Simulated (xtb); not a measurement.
La(fmdiPr)3 (C₂₁H₄₅LaN₆), SMILES CC(C)[N]1=C[N]([La]2<-13(<-[N](C(C)C)=C[N]2C(C)C)<-[N](C(C)C)=C[N]3C(C)C)C(C)C. All values are semi-empirical tight-binding results from xtb (GFN2-xTB unless named), good for trends rather than for accurate numbers. Geometry: GFN2-xTB. The values are those of a single conformer.

For metal compounds this method's bond lengths and energies can be far off.

### Question
Estimate the properties. (The exact figures need the calculation; the answer reports its results.)

### Answer

```yaml
point_group_as_xtb_finds_it: D3
orbital_gap: 1.52 eV
zero_point_energy: 395.9 kcal/mol
G − E(el) at 298.15 K (modified RRHO): 352.1 kcal/mol
```
